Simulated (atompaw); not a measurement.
Pseudopotential generation for Er (Z = 68): PAW (atompaw), PBE, scalar-relativistic.

Er, PAW, made with atompaw 4.2.0.5 (PBE, scalar-relativistic). Core [Kr] 4d10, reference 4f11.5 5s2 5p6 5d0.5 6s2 6p0. Waves: 5s (bound): rc 1.65 bohr; 6s (bound): rc 3.00 bohr; 5p (bound): rc 2.20 bohr; 6p (bound, empty): rc 3.00 bohr; 5d (bound): rc 3.00 bohr; 5d channel at 1.25 Ry: rc 3.00 bohr; 4f (bound): rc 0.85 bohr; 4f channel at 4.45 Ry: rc 0.85 bohr. Local part: bessel scheme, radius 2.95 bohr. Core correction: smooth core density matched at 2.30 bohr. Augmentation charge: gaussian compensation charge, radius 2.40 bohr; PAW radius 3.00 bohr; waves and projectors: custom rrkj vanderbiltortho.

Q: Does the generator finish with these settings?

A: Yes, a potential is produced.

Q: Estimate the cutoffs (Ry, on a coarse ladder) from which the occupation-weighted sum of valence levels, in a spherical-Bessel basis at the reference potential, stays within 10 and 1 mRy of its value at 400 Ry.

A: 300 Ry and over 300 Ry.

Q: Does the potential have ghost states?

A: No extra level below or beside the all-electron valence levels (s, p, d, f tested).

Q: Is the overlap operator S = 1 + Σ q|β⟩⟨β| positive definite (Bessel basis up to 400 Ry)?

A: Yes: its lowest eigenvalue is 0.25 (d channel).

Q: Which valence shell sets the plane-wave cutoff?

A: 4f: its level needs 300 Ry to come within 1 mRy, against 21 Ry for 5s.

Run time: the atompaw run behind this took 20 s of wall time on one thread (processor not recorded).
